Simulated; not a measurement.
Input (wB97X-V/def2-TZVP):

Input:
```yaml
crystal:
  periodic: [false, false, false]
  atoms:
    - {symbol: N, position_ang: [-0.00000000, -0.00000000, -0.90472069]}
    - {symbol: P, position_ang: [0.00000000, 0.00000000, 0.55016401]}
    - {symbol: H, position_ang: [-0.00000000, -0.00000000, -1.91941528]}
basis:
  gaussian:
    orbitals: def2-TZVP
hamiltonian:
  xc: {name: wB97X-V}
total_charge: 1
relax: {f_tol: 0.003, max_steps: 100}
```

Output:

```
Functional definition: wB97X-V
integrals: 0.02 GiB planned
469 factors; their error is unknown
integrals: 0.05 GiB planned
126 factors; integrals over basis functions are off by at most 6.5e-6 eV
mean field: 0.20 GiB planned
mean field evaluation 1: about -10770.4939 eV, gradient 8.7e1 eV
mean field evaluation 2: about -10744.1632 eV, gradient 1.2e2 eV
mean field evaluation 4: about -10784.8330 eV, gradient 2.5e0 eV
mean field evaluation 8: about -10784.8428 eV, gradient 2.3e-2 eV
mean field evaluation 16: about -10784.8491 eV, gradient 6.1e-5 eV
mean field -10784.84906507 eV, -396.3358929081 hartree, gradient 6.1e-5 eV, S^2 0.000000; 0 other end points of the search recorded, 0 dependent functions left out
the calculation of the forces begins
reference -10784.84906383 eV, -396.3358928624 hartree; 11, 11 occupied and 63, 63 virtual orbitals, 469 factors
relax step   1: F+E_penalty+E_count = -10784.84906507 eV  Δ(F+E_penalty+E_count) = +0.000e0 eV  max|allowed force component| = 6.243e-1 eV/Å  Δτ_max = 0.0000 Å  (29 SCF iters, accepted)
these checks for a lower state are left out or cut short: starts, cluster_reference, orbital_swaps, neighbouring_geometries, increment
integrals: 0.02 GiB planned
469 factors; their error is unknown
integrals: 0.05 GiB planned
126 factors; integrals over basis functions are off by at most 6.4e-6 eV
mean field: 0.20 GiB planned
mean field -10784.85094720 eV, -396.3359620751 hartree, gradient 2.6e-5 eV, S^2 0.000000; 0 other end points of the search recorded, 0 dependent functions left out
the calculation of the forces begins
reference -10784.85094596 eV, -396.3359620293 hartree; 11, 11 occupied and 63, 63 virtual orbitals, 469 factors
relax step   2: F+E_penalty+E_count = -10784.85094720 eV  Δ(F+E_penalty+E_count) = -1.882e-3 eV  max|allowed force component| = 2.296e-1 eV/Å  Δτ_max = 0.0029 Å  (32 SCF iters, accepted)
these checks for a lower state are left out or cut short: starts, cluster_reference, orbital_swaps, neighbouring_geometries, increment
integrals: 0.02 GiB planned
469 factors; their error is unknown
integrals: 0.05 GiB planned
126 factors; integrals over basis functions are off by at most 6.4e-6 eV
mean field: 0.20 GiB planned
mean field evaluation 32: about -10784.8513 eV, gradient 2.6e-5 eV
mean field -10784.85125885 eV, -396.3359735282 hartree, gradient 2.6e-5 eV, S^2 0.000000; 0 other end points of the search recorded, 0 dependent functions left out
the calculation of the forces begins
reference -10784.85125761 eV, -396.3359734825 hartree; 11, 11 occupied and 63, 63 virtual orbitals, 469 factors
relax step   3: F+E_penalty+E_count = -10784.85125885 eV  Δ(F+E_penalty+E_count) = -3.117e-4 eV  max|allowed force component| = 5.786e-3 eV/Å  Δτ_max = 0.0018 Å  (33 SCF iters, accepted)
these checks for a lower state are left out or cut short: starts, cluster_reference, orbital_swaps, neighbouring_geometries, increment
integrals: 0.02 GiB planned
469 factors; their error is unknown
integrals: 0.05 GiB planned
126 factors; integrals over basis functions are off by at most 6.4e-6 eV
mean field: 0.20 GiB planned
mean field -10784.85125900 eV, -396.3359735334 hartree, gradient 8.6e-6 eV, S^2 0.000000; 0 other end points of the search recorded, 0 dependent functions left out
the calculation of the forces begins
reference -10784.85125775 eV, -396.3359734877 hartree; 11, 11 occupied and 63, 63 virtual orbitals, 469 factors
relax step   4: F+E_penalty+E_count = -10784.85125900 eV  Δ(F+E_penalty+E_count) = -1.425e-7 eV  max|allowed force component| = 3.214e-4 eV/Å  Δτ_max = 0.0000 Å  (20 SCF iters, accepted)
integrals: 0.02 GiB planned
469 factors; their error is unknown
integrals: 0.05 GiB planned
126 factors; integrals over basis functions are off by at most 6.4e-6 eV
mean field: 0.20 GiB planned
mean field -10784.85125900 eV, -396.3359735334 hartree, gradient 2.0e-5 eV, S^2 0.000000; 1 other end points of the search recorded, 0 dependent functions left out
the calculation of the forces begins
reference -10784.85125775 eV, -396.3359734877 hartree; 11, 11 occupied and 63, 63 virtual orbitals, 469 factors
Total energy: -10784.85125775 eV, -396.3359734877 hartree
Atom 0 at    -0.000000    -0.000000    -0.902230 Å, force     0.000000    -0.000000     0.000321 eV/Å
Atom 1 at    -0.000000     0.000000     0.545446 Å, force     0.000000     0.000000    -0.000095 eV/Å
Atom 2 at     0.000000     0.000000    -1.917188 Å, force    -0.000000     0.000000    -0.000226 eV/Å
Dipole moment:    -0.000000     0.000000    -0.006447 e Å
```
